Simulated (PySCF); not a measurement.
Gas-phase reaction: C₆H₅OH (phenol) + 3 C₄H₈ (isobutene) = C₂H₅OH + 4 C₄H₆ (butadiene)

Energies from PySCF, thermal terms from the rigid-rotor harmonic-oscillator model, ideal gas at 1 bar. 'Table' is the NASA 1993 thermochemical table (part measured, part estimated). S°(298 K) at PBE0/def2-TZVP differs from the NASA 1993 table for C₂H₅OH (-11 J/mol/K); whether the harmonic model or the table's entry is off was not settled. † marks an energy on the PBE0/def2-TZVP geometry and frequencies; other levels use their own. MP2 and CCSD(T) freeze the core. All species are closed-shell singlets. B3LYP is the form with VWN-RPA correlation. No R ln 2 is added for the mirror-image form of C₂H₅OH. MP2 isn't extrapolated to the basis-set limit; its ΔH°(298 K) is 427.7 kJ in def2-SVP and 406.8 kJ in def2-TZVPP. CCSD(T) isn't extrapolated to the basis-set limit. The harmonic model lacks anharmonicity and excited electronic states, which grow with temperature; levels with a mode under 35 cm⁻¹ are left out. Internal rotation in C₆H₅OH (phenol), C₄H₈ (isobutene), C₂H₅OH, C₄H₆ (butadiene) is treated as a harmonic vibration of one conformer, which makes the entropy rough. The table's entry may be an old estimate for C₆H₅OH (phenol) (not checked at source).

```json
[
 {"level": "table", "ΔH°(298 K), kJ": "352.8", "minus table": "-", "ΔG°(1000 K), kJ": "138.0"},
 {"level": "B3LYP/def2-TZVP†", "ΔH°(298 K), kJ": "316.9", "minus table": "-35.9", "ΔG°(1000 K), kJ": "122.7"},
 {"level": "CCSD(T)/def2-SVP†", "ΔH°(298 K), kJ": "370.5", "minus table": "17.7", "ΔG°(1000 K), kJ": "176.4"},
 {"level": "HF/def2-TZVP†", "ΔH°(298 K), kJ": "302.8", "minus table": "-50.0", "ΔG°(1000 K), kJ": "108.7"},
 {"level": "M06-2X/def2-TZVP†", "ΔH°(298 K), kJ": "373.2", "minus table": "20.4", "ΔG°(1000 K), kJ": "179.1"},
 {"level": "MP2/def2-TZVPP†", "ΔH°(298 K), kJ": "406.8", "minus table": "54.0", "ΔG°(1000 K), kJ": "212.6"},
 {"level": "PBE/def2-SVP", "ΔH°(298 K), kJ": "393.6", "minus table": "40.8", "ΔG°(1000 K), kJ": "200.9"},
 {"level": "PBE0/def2-TZVP", "ΔH°(298 K), kJ": "390.9", "minus table": "38.1", "ΔG°(1000 K), kJ": "196.8"},
 {"level": "r2SCAN/def2-TZVP†", "ΔH°(298 K), kJ": "380.1", "minus table": "27.3", "ΔG°(1000 K), kJ": "186.0"},
 {"level": "LDA/def2-TZVP†", "ΔH°(298 K), kJ": "462.5", "minus table": "109.7", "ΔG°(1000 K), kJ": "268.3"},
 {"level": "ωB97M-V/def2-TZVP†", "ΔH°(298 K), kJ": "381.0", "minus table": "28.2", "ΔG°(1000 K), kJ": "186.8"},
 {"level": "ωB97X-V/def2-TZVP†", "ΔH°(298 K), kJ": "397.3", "minus table": "44.5", "ΔG°(1000 K), kJ": "203.2"}
]
```
